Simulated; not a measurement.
Exchange energies: the exact (Fock) value of the Kohn-Sham orbitals and density-functional approximations, as 100 (|E| - |E exact|)/|E exact|, negative where the magnitude is too small. Species: Sr [Kr] 5s2; Li2+ 1s1. Method: non-relativistic Kohn-Sham, r2SCAN, spin-polarised, spherical densities, point nucleus; meta-GGA in the generalised Kohn-Sham scheme; computed with a radial shooting solver on a logarithmic mesh with Libxc functionals. Every spin shell is full or empty, so the densities are truly spherical. Functionals are evaluated on that one density, not self-consistently.

functional             Sr       Li2+
exact (hartree)  -101.907  -0.935491
LDA                 -5.45     -14.20
B88                 +0.04      -0.81
PBEsol              -2.50      -6.28
revPBE              -0.25      -0.56
OPTX                +0.90      -0.56
AM05                -5.02     -10.99
SOGGA               -2.52      -6.51
B86b                +0.04      -1.08
G96                 +0.31      -0.36
APBE                +0.40      -0.49
revTPSS             -0.85      +0.03
SCAN                +0.23      +0.03
r2SCAN              -0.05      +0.03
Tao-Mo              -0.70      +0.05

Of two timed runs behind this, the shorter needed 0.07 s of wall time and the longer 0.27 s, on one thread (processor not recorded).
